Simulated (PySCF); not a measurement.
Geometries of 3 isomers of C3H9NOSi2, from PBE0-D3(BJ)/def2-SVP geometry optimisation, gas phase in PySCF 2.14.0. One conformer each, no zero-point energy, no frequencies.

Question: Which is lowest in electronic energy at this level?
A.
```xyz
16
angstrom
N      2.671   -0.527    0.185
C      1.409   -0.372   -0.286
O      1.130   -0.567   -1.463
C      0.362    0.055    0.692
Si    -1.216   -1.014    0.408
C     -1.932    0.258   -0.799
Si    -0.668    1.481   -0.096
H      2.910   -0.375    1.153
H      3.389   -0.818   -0.465
H      0.710    0.188    1.725
H     -0.960   -2.396   -0.090
H     -2.007   -1.078    1.677
H     -3.001    0.504   -0.748
H     -1.651   -0.012   -1.829
H      0.086    2.347   -1.048
H     -1.259    2.326    0.989
```
B.
```xyz
16
angstrom
O      2.900   -0.614    0.616
C      2.233   -1.456    0.056
N      1.064   -1.173   -0.578
Si     0.464    0.502   -0.594
C     -1.341    0.398   -1.164
Si    -1.810    0.406    0.687
C     -0.075    1.045    1.132
H      2.530   -2.532    0.023
H      0.570   -1.940   -1.020
H      1.403    1.371   -1.358
H     -1.658    1.339   -1.645
H     -1.666   -0.436   -1.803
H     -2.960    1.284    1.067
H     -2.067   -0.973    1.203
H     -0.073    2.146    1.219
H      0.470    0.627    1.989
```
C.
```xyz
16
angstrom
C      3.201   -0.715    0.427
N      2.064   -0.319    0.803
Si     0.689   -0.136   -0.270
C     -0.830   -0.988    0.459
C     -2.045   -0.060    0.229
Si    -1.390    1.718    0.266
O      0.187    1.459   -0.259
H      4.031   -0.816    1.153
H      3.461   -0.984   -0.621
H      1.057   -0.542   -1.665
H     -1.000   -2.005    0.071
H     -0.625   -1.094    1.539
H     -2.474   -0.233   -0.773
H     -2.856   -0.248    0.951
H     -2.098    2.640   -0.668
H     -1.390    2.318    1.635
```

Answer: C. That is `C=N[Si@H]1CC[SiH2]O1`, 17.7 kcal/mol below the next.

```
                SMILES                              atoms numbered as above      E (Eh)  relative (kcal/mol)  relative (kJ/mol)  dipole (D)
  C=N[Si@H]1CC[SiH2]O1   [CH2:1]=[N:2][Si@H:3]1[CH2:4][CH2:5][SiH2:6][O:7]1  -827.89112                  0.0                0.0        1.89
   O=CN[SiH]1C[SiH2]C1    [O:1]=[CH:2][NH:3][SiH:4]1[CH2:5][SiH2:6][CH2:7]1  -827.86288                 17.7               74.1        3.11
NC(=O)C1[SiH2]C[SiH2]1  [NH2:1][C:2](=[O:3])[CH:4]1[SiH2:5][CH2:6][SiH2:7]1  -827.84649                 28.0              117.2        2.98
```

As drawn, the lowest has a C=N bond and an Si–O bond, which the highest lacks; the highest has a four-membered ring, a C=O bond and an N–H bond, which the lowest lacks.

Time and hardware: 3 timed runs behind this (PBE0-D3(BJ)/def2-SVP geometry optimisation; inputs of 16 atoms) took 88 s to 3.8 min of wall time each, on one thread of various AMD EPYC and Arm Neoverse processors. The hosts were shared with other jobs.
